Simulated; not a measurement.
A geometry optimisation was started from the structure below. InI2, start shape: linear.

```xyz
3

In     0.0000     0.0000     0.0000
I      0.0000     0.0000     2.9435
I      0.0000     0.0000    -2.9435
```
Charge 0, spin multiplicity 2.

The numbers are results of PBE-D3(BJ)/def2-TZVP with def2 ECPs, unrestricted, not measurements.

After 5 energy evaluations the energy has fallen by 1.51 kcal/mol and the intended bonds are there, in a shape that is linear. The end point (D∞h): saddle of order 2, 40i, 40i cm⁻¹. The lowest imaginary mode moves mainly In1, I2, I3. The symmetry of the start probably held the run here.
Followed downhill from there, the structure relaxes by a further 4.26 kcal/mol and now the bonds are those of the previous point, in a shape that is bent, 124° (now against before: I–In 2.75 against 2.82 Å; sorted bond angles differing by up to 56°). The end point (C2v): minimum.

Final distances In1–I2 2.753 Å, In1–I3 2.753 Å; angles at In1 124°.

At the end point <S²> = 0.75. Spin–orbit coupling is left out, which matters for heavy atoms. Bonds are judged by distance (1.2 times the sum of covalent radii, 1.32 for bridging hydrogen, 1.5 where pieces are held stiffly; atoms across a flat four-ring of two O, N, S or halogen bridges, and doubly bridged s-block atoms, are not joined).
